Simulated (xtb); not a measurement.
B(Br)(vinyl)(NH2) (C2H5BBrN), SMILES C=CB(N)Br. All values are semi-empirical tight-binding results from xtb (GFN2-xTB unless named), good for trends rather than for accurate numbers. The structure is a stationary point at GFN2-xTB. The structure was generated by enumeration, and PubChem lists no compound with its InChIKey, so it may never have been made. Other conformers were not sampled.

Optimised geometry:

Bonds (Å): B1–Br2 1.905, B1–C3 1.558, B1–N8 1.383, C3–C4 1.329, C3–H5 1.086, C4–H6 1.078, C4–H7 1.079, N8–H9 1.007, N8–H10 1.005. Angles (°): Br2–B1–C3 119.2, Br2–B1–N8 117.4, C3–B1–N8 123.4, B1–C3–C4 125.6, B1–C3–H5 117.2, C4–C3–H5 117.1, C3–C4–H6 122.5, C3–C4–H7 122.0, H6–C4–H7 115.5, B1–N8–H9 123.6, B1–N8–H10 123.4, H9–N8–H10 113.0.

Computed properties:
```
Quantity                                           Value
-----------------------------------------  -------------
orbital gap                                      3.68 eV
zero-point energy                          45.5 kcal/mol
G − E(el) at 298.15 K (modified RRHO)      25.9 kcal/mol
static polarisability (D4 model)              66.3 bohr³
solvation energy, GFN2-xTB/ALPB(water)     -4.7 kcal/mol
solvation energy, GFN2-xTB/ALPB(methanol)  -7.1 kcal/mol
```

Give the atomic charges and the Wiberg bond orders between heavy atoms. (An estimate is asked for; the answer gives what the named calculation found.)

charges (e) B1 0.33, Br2 -0.27, C3 -0.12, C4 -0.07, H5 0.04, H6 0.04, H7 0.03, N8 -0.33, H9 0.18, H10 0.16. Bond orders B1–Br2 0.97, B1–C3 1.03, C3–C4 1.95, B1–N8 1.39.
